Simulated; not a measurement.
The gradient vanishes at this geometry of AlBBr2 (point group C2v).

```xyz
4

Al     0.0000     0.0000    -1.8503
B      0.0000     0.0000     1.5688
Br     1.7238     0.0000     0.1407
Br    -1.7238     0.0000     0.1407
```
Charge 0, spin multiplicity 1.

**Question.** Is this stationary point a minimum or a saddle point for PBE-D3(BJ)/def2-TZVP, restricted as run? Give the evidence from the Hessian.

**Answer.** First-order saddle, 66i cm⁻¹. Harmonic wavenumbers (cm⁻¹): 66i, 107, 118, 246, 317, 398. The lowest imaginary mode moves mainly B2. Stepping along it and relaxing lowers the energy by 1.93 kJ/mol: the network is kept, and the end is three-dimensional, 4 bonds (1 Al with 2 neighbours, 1 B with 2 neighbours, 2 Br with 2 neighbours) (that point against this one: another conformation, Al–Br–B–Br torsions 24° against 0°), and the point group is then Cs (minimum). The finite-difference Hessian keeps the D3 coordination weights fixed. Another start of this set ends 114.2 kJ/mol lower than the final point ([Al][B](Br)Br; Cs). The multiplicity was held at 1; other spin states were not compared, and one may lie lower.
